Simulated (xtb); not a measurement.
xtb input (GFN1-xTB):

```bash
xtb mol.xyz --gfn 1 --sp --chrg -1 --uhf 0
```
mol.xyz:
```
5

B     -0.23132054    -0.00707101     0.79386884
B      0.19449812     0.00594542    -0.66749799
H     -0.56449004    -0.01725533     1.93727311
H      0.34513607     1.04103276    -1.28389129
H      0.40346607    -1.01814949    -1.28523605
```

From its output:

```
[ERROR] Program stopped due to fatal error
-3- Single point calculation terminated
-2- xtb_calculator_singlepoint: Electronic structure method terminated
-1- scf: Self consistent charge iterator did not converge
########################################################################
```

Convergence was not reached.
